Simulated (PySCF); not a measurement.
Mg(Br)(OSiH3) (BrH3MgOSi), SMILES [SiH3][O][Mg][Br]. Heavy atoms are numbered as in [Mg:1]([Br:2])[O:3][SiH3:4]. Hydrogens are named by the atom that carries them.

Geometry optimised at r2SCAN-D4/def2-SVP. The structure was generated by enumeration; whether it is a known compound was not checked. The values are those of a single conformer.

Method: CAM-B3LYP/def2-TZVP run with PySCF.

ESP charges are fitted to the potential on shells at 1.4 to 2.0 van der Waals radii. Atomic charges (e), one atom of each kind:

```tsv
atom	Mulliken	IAO	meta-Löwdin	ESP fit	Löwdin
Mg1	[?]	1.62	1.52	0.82	0.27
Br2	[?]	-0.77	-0.72	-0.40	0.03
O3	-0.65	-1.23	-1.16	-0.42	-0.26
Si4 (SiH3)	[?]	0.91	0.77	0.22	0.12
H on Si4	-0.07	-0.18	-0.14	-0.07	-0.06
```

Question: Fill in the missing entries. (The exact figures need the calculation; the answer reports its results.)

Answer: 
- Mg1, Mulliken: 0.96
- Br2, Mulliken: -0.42
- Si4 (SiH3), Mulliken: 0.32
